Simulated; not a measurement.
Nb3+, configuration [Kr] 4d2 (the NIST ground configuration).

Calculated with a radial shooting solver on a logarithmic mesh with Libxc functionals: scalar-relativistic Kohn-Sham, PW91, spin-unpolarised, spherical densities, point nucleus.

Energy parts (hartree):
total: -3818.61885
kinetic: 3931.85538
electron-nucleus: -9155.86382
Hartree: 1523.86805
exchange-correlation: -118.47846

Orbitals (lengths in bohr, moments of r in powers of bohr):
orbital  occ.  eigenvalue (hartree)     <r^2>
1s          2             -692.4596  0.001757
2s          2             -97.86097   0.02944
2p          6             -87.51494   0.02318
3s          2             -17.28677    0.2251
3p          6             -13.90470    0.2314
3d         10              -8.37429    0.2259
4s          2              -3.27180     1.486
4p          6              -2.37799     1.846
4d          2              -1.12679     3.448
5s          0              -0.94384     8.866
5p          0              -0.73735     11.77

The highest occupied level is 4d at -30.661 eV. The density falls to 0.001 e/bohr^3 at r = 3.30 bohr.

Timing: the calculation behind this needed 0.15 s (wall time) on one thread (processor not recorded).
